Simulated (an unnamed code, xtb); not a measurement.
One start relaxed at several levels (xtb for GFN2-xTB, else the unnamed code in def2-TZVP; the unnamed code runs unrestricted): C3H7Si (intended: SMILES [CH]1CC[SiH2]1), bond C3-H8 stretched by 0.5 A.

```xyz
11

C     -1.0245     0.6851    -0.3525
C     -0.7290    -0.1403     0.8476
C      0.6664    -0.6486     0.4344
Si     0.5855     0.3492    -1.2069
H     -1.9475     1.2219    -0.5111
H     -1.4597    -0.9422     1.0072
H     -0.7187     0.4483     1.7738
H      1.8048    -0.2363     1.4600
H      0.7000    -1.7306     0.3274
H      1.5579     1.4384    -1.3407
H      0.5651    -0.4449    -2.4398
```
Charge 0, spin multiplicity 2.

Bonds are judged by distance (1.2 times the sum of covalent radii, 1.32 for bridging hydrogen, 1.5 where pieces are held stiffly; atoms across a flat four-ring of two O, N, S or halogen bridges, and doubly bridged s-block atoms, are not joined).

The multiplicity alone is fixed; the levels may sit in different spatial states.

| level | first stationary point | lowering from it (kcal/mol) | final structure | point group | C–C bonds (Å) | C–Si bonds (Å) | C–H bonds (Å) | lowest mode (cm⁻¹) | rough cost (core-s, shared machine) |
|---|---|---|---|---|---|---|---|---|---|
| GFN2-xTB | minimum | 0.0 | same bonds | Cs | 1.486 to 1.542 | 1.853 to 1.922 | 1.078 to 1.096 | 124 | - |
| PBE | minimum | 0.0 | same bonds | Cs | 1.509 to 1.570 | 1.851 to 1.910 | 1.091 to 1.108 | 80 | 200 |
| PBE0 | minimum | 0.0 | same bonds | Cs | … | … | … | 77 | 300 |

Q: Estimate the withheld PBE0 entries.

A: 
- PBE0, C–C bonds (Å): 1.505 to 1.561
- PBE0, C–Si bonds (Å): 1.842 to 1.896
- PBE0, C–H bonds (Å): 1.083 to 1.099

GFN2-xTB: This xTB method has no spin polarisation; the multiplicity only sets the occupations.
PBE: At the end point <S²> = 0.75.
PBE0: At the end point <S²> = 0.76.
